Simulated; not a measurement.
CH₄AlBrSe (`C[Se][AlH][Br]`). The species carries charge 0 and has multiplicity 1.

Z-matrix (Å, degrees):
```
C
Se 1 1.963
H 1 1.087 2 110.6
H 1 1.088 2 107.8 3 120.5
H 1 1.088 2 107.7 3 -120.5
Al 2 2.292 1 101.6 3 -0.7
Br 6 2.261 2 119.5 1 0.1
H 6 1.572 2 120.7 1 -180.0
```

(1) List the harmonic frequencies (cm⁻¹, unscaled) at PBE0-D4/def2-TZVP. (Estimate.)

(2) Is this a minimum?

(3) Give the ideal-gas thermochemistry at 298.15 K and 1 bar (rigid rotor, harmonic oscillator; point group Cs, symmetry number 1).

(4) Rotational constants (cm⁻¹)?

Results:

(1) Computed: 46, 88, 99, 178, 348, 434, 459, 603, 619, 927, 932, 1310, 1465, 1468, 1977, 3083, 3187, 3190.

(2) Yes, all 18 modes are real.

(3) Zero-point energy 122.1 kJ/mol; H(298) − E = 143.2 kJ/mol; entropy 374.3 J/(mol·K), of which translation 175.1, rotation 121.9, vibration 77.3; G(298) − E = 31.6 kJ/mol. Modes under 100 cm⁻¹ are hindered rotations or soft bends, so the harmonic entropy is rough.

(4) 0.1723, 0.02611, 0.02277.

Wall times of runs on this molecule (8 atoms): PBE0-D4/def2-TZVP relaxation, 81 s; PBE0-D4/def2-TZVP vibrational analysis, 2.4 min. They ran on 4 threads of Arm Neoverse V2. The hosts were shared with other jobs. The program was a development build.
